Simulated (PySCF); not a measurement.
## Calculated NMR data

Computed data (PySCF 2.14): shieldings: GIAO PBE0/pcSseg-1, geometry from GFN2-xTB, B3LYP/pcJ-1 coupling constants (spin–dipole term left out of most H,H and C,H couplings). No solvent, fast rotation and ring inversion assumed for equivalent nuclei, one computed conformer, no relativistic terms.

Chemical shifts δ = σref − σ; ¹H (31.72 ppm), ¹³C (186.93 ppm) vs TMS, all at this level. Multiplet labels drop J under 1 Hz and among equivalent protons, and merge close values. Unscaled 3J(H,H) run several per cent high. Splittings of carbon signals by F and P are missing where no couplings were computed. Where no couplings were computed, multiplicities follow the n + 1 count of equivalent neighbours, and m marks all less simple cases (inequivalent or close neighbours, rings, F or P nearby). One-bond C–F couplings are unscaled and too large by tens of Hz. Shifts are as computed. Against solution values, carbons near 30 ppm lie about +3 ppm off and those near 130 ppm about +5 ppm. Of 1211 compounds with measured shifts, 218 miss one by over three times the rms of a fit or turn the order of signals round; such compounds aren't used in these exercises.

**1.** SMILES C=COC(F)F, C3H4F2O. ¹H NMR (400 MHz, computed): δ 6.64 (t, J = 80.2 Hz, 1H), 6.64 (m, 1H), 4.67 (m, 1H), 4.64 (m, 1H). ¹³C{¹H} NMR (computed): δ 154.1 (t, J = 2.1 Hz), 122.0 (t, J = 320.2 Hz), 97.0.

**2.** SMILES CO/C=P\n1cccc1, C6H8NOP. ¹H NMR (400 MHz, computed): δ 7.43 (m, 1H), 7.26 (m, 2H), 6.50 (m, 2H), 3.94 (s, 3H). ¹³C{¹H} NMR (computed): δ 184.0, 128.8, 116.7, 62.0.

**3.** `Cn1nc2ccc(C#N)cc2n1`, C8H6N4. ¹H NMR (400 MHz, computed): δ 8.66 (s, 1H), 8.32 (d, 1H), 7.95 (d, 1H), 4.67 (s, 3H). ¹³C{¹H} NMR (computed): δ 150.2 (C), 149.9 (C), 134.5 (CH), 132.3 (CH), 125.5 (CH), 124.9 (C), 114.3 (C), 43.6 (CH3).

Wall time of the runs: B3LYP/pcJ-1 indirect spin-spin coupling (10 atoms), 17 s; PBE0/pcSseg-1 NMR shielding (3 runs, 10 to 18 atoms), 8.5 to 86 s each. They ran on one thread of Arm Neoverse V1 (where recorded). This isn't a like-for-like benchmark. Some hosts were shared with other jobs, which can slow a run.
